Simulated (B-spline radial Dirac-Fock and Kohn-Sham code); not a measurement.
**Core-hole lifetimes of Ta³⁺**

System: tantalum as Ta³⁺ in the configuration [Xe] 4f14 5d2, inside a Watson sphere of charge -3 and radius 2.2 Å (a model of the Madelung potential; inside it an electron's potential energy is raised by 19.6 eV).

Input file task.json (cfg lists n, l and occupation; rrms is the nuclear radius in fm):

```json
{"items": [{
  "Z": 73,
  "q": 3,
  "cfg": [[1, 0, 2], [2, 0, 2], [2, 1, 6], [3, 0, 2], [3, 1, 6], [3, 2, 10], [4, 0, 2], [4, 1, 6], [4, 2, 10], [4, 3, 14], [5, 0, 2], [5, 1, 6], [5, 2, 2]],
  "A": 181,
  "rrms": 5.3507,
  "watson": [-3, 2.2],
  "do": ["binding", "quiet", "decay"],
  "holes": ["K", "L1", "L2", "L3", "M1", "M2", "M3", "M4", "M5", "N1", "N2", "N3", "N4", "N5", "N6", "N7"]
}]}
```

Command: `python xray_run.py task.json out`

Level of theory: independent-particle rates on relativistic LDA orbitals of the hole state (multipoles up to L = 3, Coulomb Auger matrix elements, transition energies from Dirac-Fock); a radial finite-basis atomic code.

Partial widths are in eV. Coster-Kronig decay leaves a hole in the same principal shell; its rates are the weakest part of the model, often 1.5 to 2.5 times too large and more for N holes. Holes without an open Auger channel, or with an unreliable SCF state, are not listed.

| hole | radiative | Auger | Coster-Kronig | total | fluorescence yield | lifetime (fs) |
| --- | --- | --- | --- | --- | --- | --- |
| K (1s) | 35.2 | 1.55 | 0 | 36.8 | 0.958 | 0.0179 |
| L1 (2s) | 0.764 | 1.89 | 3.06 | 5.71 | 0.134 | 0.115 |
| L2 (2p1/2) | 1.30 | 2.77 | 0.670 | 4.74 | 0.274 | 0.139 |
| L3 (2p3/2) | 1.17 | 3.51 | 0 | 4.68 | 0.250 | 0.141 |
| M1 (3s) | 0.0270 | 0.980 | 15.6 | 16.6 | 0.00163 | 0.0397 |
| M2 (3p1/2) | 0.0281 | 1.08 | 10.6 | 11.7 | 0.00241 | 0.0564 |
| M3 (3p3/2) | 0.0293 | 1.30 | 9.03 | 10.4 | 0.00282 | 0.0635 |
| M4 (3d3/2) | 0.0336 | 1.67 | 0.0197 | 1.72 | 0.0195 | 0.382 |
| M5 (3d5/2) | 0.0317 | 1.74 | 0 | 1.77 | ? | ? |
| N1 (4s) | 0.000859 | 0.0932 | 13.1 | 13.2 | 6.52e-05 | 0.0500 |
| N2 (4p1/2) | 0.00150 | 0.0959 | 11.6 | 11.7 | 0.000128 | 0.0562 |
| N3 (4p3/2) | 0.000950 | 0.104 | 9.67 | 9.77 | 9.72e-05 | 0.0673 |
| N4 (4d3/2) | 0.00126 | 0.0943 | 6.94 | 7.04 | 0.000179 | 0.0935 |
| N5 (4d5/2) | 0.00113 | 0.108 | 6.65 | 6.76 | 0.000167 | 0.0973 |
| N6 (4f5/2) | 1.93e-07 | 0.0130 | 0 | 0.0130 | 1.49e-05 | 50.7 |

Question: What are the fluorescence yield and the lifetime of the M5 (3d5/2) hole?

Answer: The yield is the radiative width over the total, 0.0179, and the lifetime is ħ/Γ = 0.372 fs.

Values without a named source are computed, but for edge energies of neutral atoms, which are taken from tables.
